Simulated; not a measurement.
Consider the redistribution: `[SiH3][GeH2][SH]` + `[CH3][Ge]1([NH2])[BH][O]1` → `C[SiH2][GeH2][SH]` + `[NH2][GeH]1[BH][O]1`.

Isolated molecules relaxed with PBE0-D4/def2-TZVP; ΔE leaves out vibrations. CCSD(T)/CBS is the MP2 limit (def2-TZVPP, def2-QZVPP) plus CCSD(T) − MP2 in def2-TZVPP, frozen cores. For Ge outer-core shells are correlated without core-valence functions, which leaves a few kJ/mol of doubt a bond. Scalar relativity is left out up to krypton. Each species was taken in one conformer, which may not be the lowest.

| species | CCSD(T)/CBS(def2) energy (Eh) |
| --- | --- |
| `[SiH3][GeH2][SH]` | -2766.58811 |
| `[CH3][Ge]1([NH2])[BH][O]1` | -2272.49382 |
| `C[SiH2][GeH2][SH]` | -2805.86577 |
| `[NH2][GeH]1[BH][O]1` | -2233.21751 |

Task: Work out ΔE.

Result: ΔE = (-2805.86577) + (-2233.21751) − (-2766.58811) − (-2272.49382) = -0.00135 Eh = -3.5 kJ/mol.

Largest T1 diagnostic among the species: 0.016.

Wall-clock times of runs on species here: CCSD(T)/def2-TZVPP single point (4 runs), 29 s to 5.3 min each. They ran on 2 to 4 threads of various Arm Neoverse and Intel Xeon processors. Shared hosts; development build.
